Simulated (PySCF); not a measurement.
Unknowns

Theoretical values (PySCF): B3LYP/pcJ-1 coupling constants (spin–dipole term left out of most H,H and C,H couplings), coordinates at the GFN2-xTB level, NMR shieldings at PBE0/pcSseg-1/GIAO. One conformer, fast rotation and ring inversion assumed for equivalent nuclei, no relativistic terms, gas phase.

Referencing at the same level of theory: ¹H (31.72 ppm), ¹³C (186.93 ppm) vs TMS. Multiplet labels drop J under 1 Hz and among equivalent protons, and merge close values. Unscaled 3J(H,H) run several per cent high. Where no couplings were computed, multiplicities follow the n + 1 count of equivalent neighbours, and m marks all less simple cases (inequivalent or close neighbours, rings, F or P nearby). Shifts are as computed. Against solution values, carbons near 30 ppm lie about +3 ppm off and those near 130 ppm about +5 ppm. Of 1211 compounds with measured shifts, 218 miss one by over three times the rms of a fit or turn the order of signals round; such compounds aren't used in these exercises.

(1) C₄H₅N₃. ¹H NMR (300 MHz, computed): δ 9.17 (q, J = 1.0 Hz, 2H), 2.38 (t, J = 1.0 Hz, 3H). ¹³C{¹H} NMR (computed): δ 154.7 (CH), 134.2 (C), 17.9 (CH3). Give a structure.

(2) C₄H₁₀O₂Si. ¹H NMR (500 MHz, computed): δ 4.42 (t, 3H), 3.84 (q, 2H), 2.25 (q, 2H), 1.23 (t, 3H). ¹³C{¹H} NMR (computed): δ 186.3 (C), 55.8 (CH2), 31.6 (CH2), 11.5 (CH3). What is it?

Results:

(1) `Cc1cnnnc1`. Rings plus π bonds: 4 (1 ring in the answer). 3 carbon signals for 4 carbons: some carbons are equivalent by symmetry or fast rotation. Carbon types of the structure: 1 × C, 2 × CH, 1 × CH3, which accounts for all hydrogens. δC 154.7: aromatic CH next to a ring nitrogen; the adjacent pyridine-type nitrogen withdraws density from it. δC 134.2: substituted aromatic carbon. δH 9.17: hydrogen on an aromatic CH next to a ring nitrogen; ring current plus the neighbouring ring nitrogen. δH 2.38: hydrogen on a methyl carbon on an aromatic ring; benzylic-type position, deshielded by the ring.

The shifts were computed for this structure.

(2) `InChI=1S/C4H10O2Si/c1-2-4(5)6-3-7/h2-3H2,1,7H3`. Rings plus π bonds: 1 (no ring in the answer). 4 carbon signals for 4 carbons: no two carbons are equivalent. Carbon types of the structure: 1 × C, 2 × CH2, 1 × CH3, leaving 3 H on heteroatoms. δC 186.3: ester carbonyl carbon; lone-pair donation from the attached heteroatom keeps it upfield of a ketone carbonyl. δC 31.6: sp3 CH2 α to a carbonyl; α to the electron-withdrawing carbonyl group. δH 3.84: hydrogen on an sp3 CH2 bonded to O and Si; its carbon carries O, hence the downfield position. δH 2.25: hydrogen on an sp3 CH2 α to a carbonyl; α to C=O.

This is the structure that produced the data.

Wall times: PBE0/pcSseg-1 NMR shielding (2 runs, 12 to 17 atoms), 16 to 22 s each; B3LYP/pcJ-1 indirect spin-spin coupling (12 atoms), 37 s. They ran on one thread of Arm Neoverse V1 or Arm Neoverse V2. Each time covers all that its run computed. The hosts were shared with other jobs, which can slow a run.
